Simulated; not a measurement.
The numbers below are computed, except where a source is named.
La4+, 53 electrons, occupied as [Kr] 4d10 5s2 5p5 (the NIST ground configuration).

Code: a radial shooting solver on a logarithmic mesh with Libxc functionals. Model: scalar-relativistic Kohn-Sham, SCAN, spin-polarised, spherical densities, finite nucleus; open shells are filled with parallel spins first (spin-orbit coupling, left out, can overturn this in heavy ions); meta-GGA in the generalised Kohn-Sham scheme; Fermi nuclear charge, rms radius 4.855 fm.

Energy parts (hartree):
part                       energy
total                  -8491.3028
kinetic                 8981.8536
electron-nucleus      -20473.8831
Hartree                 3203.8271
exchange-correlation    -203.1004

Orbitals (lengths in bohr, moments of r in powers of bohr):
orbital	occ.	eigenvalue (hartree)	<r>
1s up	1	-1427.759	0.02507
1s down	1	-1427.756	0.02507
2s up	1	-229.1924	0.1074
2s down	1	-229.1910	0.1074
2p up	3	-205.4190	0.09425
2p down	3	-205.4164	0.09425
3s up	1	-50.42542	0.2845
3s down	1	-50.42354	0.2845
3p up	3	-42.77336	0.2828
3p down	3	-42.77070	0.2828
3d up	5	-31.80805	0.2600
3d down	5	-31.80493	0.2600
4s up	1	-11.39805	0.6539
4s down	1	-11.39271	0.6541
4p up	3	-8.89275	0.6926
4p down	3	-8.88771	0.6925
4d up	5	-5.26216	0.7668
4d down	5	-5.25495	0.7658
5s up	1	-2.79750	1.522
5s down	1	-2.75169	1.522
5p up	3	-2.13347	1.703
5p down	2	-2.08866	1.707

The highest occupied level is 5p down at -56.835 eV. The density falls to 0.001 e/bohr^3 at r = 3.34 bohr. Spin moment in Bohr magnetons: 1. The electron density at the nucleus is 3.646e+05 e/bohr^3 (large components only).

Empty levels of this run are not shown, since the potential may be unsettled where no density lies.

Time and hardware: the calculation behind this needed 0.28 s of wall time on one thread (processor not recorded).
